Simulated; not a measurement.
Neutral tennessine, 117 electrons, occupied as [Rn] 5f14 6d10 7s2 7p5 (a chosen configuration; the ground configuration is not known). All-electron calculation, scalar-relativistic Kohn-Sham, exchange-only LDA, spin-polarised, spherical densities, finite nucleus; open shells are filled with parallel spins first (spin-orbit coupling, left out, can overturn this in heavy ions); Fermi nuclear charge, rms radius 6.13 fm (estimated from 0.836 A^(1/3) + 0.57 fm). Program: a radial shooting solver on a logarithmic mesh with Libxc functionals.

Normalised radial functions P(r) = r R(r), r in bohr:

r,6d up,7s up,7p up
0.001533,0.0001,0.0882,0.0049
0.002478,0.0005,0.0937,0.0098
0.003973,0.0015,0.0839,0.0189
0.006421,0.0049,0.0467,0.0350
0.01029,0.0154,-0.0231,0.0585
0.01664,0.0454,-0.1054,0.0820
0.02688,0.1162,-0.1174,0.0745
0.0431,0.2274,0.0251,-0.0034
0.06965,0.2677,0.1776,-0.1080
0.1126,-0.0084,-0.0408,-0.0297
0.1805,-0.3680,-0.2172,0.1532
0.2916,0.0606,0.2675,-0.0723
0.4676,0.5222,-0.0215,-0.1508
0.7556,-0.3958,-0.4247,0.3011
1.221,-1.0081,0.5554,-0.0047
1.958,-0.5309,0.8174,-0.6104
3.164,-0.0997,0.2809,-0.5698
5.113,-0.0055,0.0271,-0.2143
8.197,-0.0001,0.0005,-0.0319

6d up: eigenvalue -30.048 eV, 3 radial nodes at r = 0.112, 0.281, 0.645 bohr, <r> = 1.35 bohr, 90 % of the charge inside 1.98 bohr. 7s up: eigenvalue -23.766 eV, 6 radial nodes at r = 0.00898, 0.0406, 0.107, 0.230, 0.462, 0.961 bohr, <r> = 1.88 bohr, 90 % of the charge inside 2.68 bohr. 7p up: eigenvalue -5.578 eV, 5 radial nodes at r = 0.0425, 0.120, 0.266, 0.549, 1.22 bohr, <r> = 2.88 bohr, 90 % of the charge inside 4.29 bohr.

The calculation behind this took 0.35 s of wall time on one thread (processor not recorded).
